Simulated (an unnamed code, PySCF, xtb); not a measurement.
Reaction R1 → P1 + P2, each structure at its B3LYP-D3(BJ)/def2-SVP stationary point, reached from a drawn start (curvature not checked).
R1: C4H12Sn (SMILES [CH3][Sn]([CH3])([CH3])[CH3]), charge 0, multiplicity 1.
P1: C3H8Sn (SMILES [CH2]=[Sn]([CH3])[CH3]), charge 0, multiplicity 1.
P2, CH4 (SMILES C) (charge 0, multiplicity 1, Z-matrix in Å and degrees):
```
C
H 1 1.0993
H 1 1.0993 2 109.47
H 1 1.0993 2 109.47 3 -120.00
H 1 1.0993 2 109.47 4 -120.00
```

P less R. No zero-point or thermal terms; no spin–orbit coupling.

Cores are frozen in the correlated methods. In cc and def2 sets filled d and f shells under p-block atoms count as core.

Run with the unnamed code (Gaussian orbitals); PySCF for the D3/D4 terms; xtb for the GFN methods. All values are computed, each at the level named. Elements past Kr take the def2 small-core potentials, without spin–orbit coupling.

| level | reaction energy (kJ/mol) |
|---|---|
| GFN2-xTB | 154.9 |
| HF/def2-QZVPP | 206.2 |
| BLYP-D3(BJ)/def2-TZVPP | 173.7 |
| r2SCAN-D3(BJ)/def2-TZVPP | 199.2 |
| B3LYP/def2-TZVPP | 177.9 |
| PBE0/def2-TZVPP | 199.5 |
| PBE0-D3(BJ)/def2-TZVPP | 207.4 |
| wB97M-V/def2-TZVPP | 210.1 |
| CCSD/def2-TZVPP | … |

**Question.** Complete the blanks.

**Answer.** 
- CCSD/def2-TZVPP, reaction energy (kJ/mol): 201.8

The unnamed code is a program for electronic structure.
